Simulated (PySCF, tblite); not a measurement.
Isomers of C4H10FNSi2, one GFN2-xTB conformer each. Single-point energies are computed at PBE0/pcSseg-1 (PySCF, gas phase, no added dispersion term), electronic only.

Task: Rank them by PBE0/pcSseg-1 energy, lowest first (kJ/mol).
A. `[N:1]#[C:2][CH2:3][SiH2:4][CH2:5][SiH2:6][CH2:7][F:8]` with C2–C3–Si4–C5 47°, C3–Si4–C5–Si6 48°, Si4–C5–Si6–C7 52°, C5–Si6–C7–F8 -65°
B. `[F:1][SiH2:2][N:3]([CH2:4][SiH3:5])[C:6]1=[CH:7][CH2:8]1` with F1–Si2–N3–C4 23°, Si2–N3–C4–Si5 89°, Si2–N3–C6–C7 4°
C. `[CH2:1]=[CH:2]/[CH:3]=[CH:4]/[N:5]([SiH3:6])[SiH2:7][F:8]` with C1–C2–C3–C4 180°, C3–C4–N5–Si6 -1°, C4–N5–Si7–F8 9°
D. `[F:1][SiH2:2][N:3]([CH2:4][SiH3:5])[CH:6]1[CH:7]=[CH:8]1` with F1–Si2–N3–C4 -30°, Si2–N3–C4–Si5 -95°, Si2–N3–C6–C7 -3°

Result: C (0.0), A (148.4), B (206.8), D (237.9).

As drawn, the highest has a three-membered ring and an Si–C bond, which the lowest lacks. GFN2-xTB itself gives, in the same order: 0.0, 343.0, 180.5, 214.8. Both levels put the same isomer lowest; measured from each level's own lowest isomer, the values differ by up to 194.6 kJ/mol (N#CC[SiH2]C[SiH2]CF: 343.0 against 148.4).

Task: Which frontier levels, dipoles and rotational constants go with these structures?

Result: 
| SMILES | HOMO (eV, PBE0/pcSseg-1) | LUMO (eV) | dipole (D) | A, B, C (MHz) |
| --- | --- | --- | --- | --- |
| C=C/C=C/N([SiH3])[SiH2]F | -5.87 | -0.38 | 2.23 | 1995, 770.0, 563.5 |
| N#CC[SiH2]C[SiH2]CF | -8.59 | 0.36 | 3.94 | 1753, 905.5, 847.3 |
| F[SiH2]N(C[SiH3])C1=CC1 | -5.90 | 0.07 | 0.27 | 1472, 1219, 742.5 |
| F[SiH2]N(C[SiH3])C1C=C1 | -6.20 | -0.64 | 2.30 | 1494, 1307, 794.4 |

Task: What happens when harmonic zero-point energies from GFN2-xTB frequencies are added?

Result: 
```csv
SMILES,ZPE (kJ/mol),electronic (kJ/mol),with ZPE (kJ/mol)
C=C/C=C/N([SiH3])[SiH2]F,324.9,0.0,0.0
N#CC[SiH2]C[SiH2]CF,326.5,148.4,150.1
F[SiH2]N(C[SiH3])C1=CC1,323.2,206.8,205.1
F[SiH2]N(C[SiH3])C1C=C1,322.1,237.9,235.1
```

The zero-point energies span 4.4 kJ/mol. The order is unchanged.

Wall times with 18 atoms in the input: PBE0/pcSseg-1 NMR shielding in PySCF (4 runs), 35 to 61 s each. They ran on one thread of various Arm Neoverse and Intel Xeon processors. The times give a sense of scale. The hosts were shared, so the times are rough.
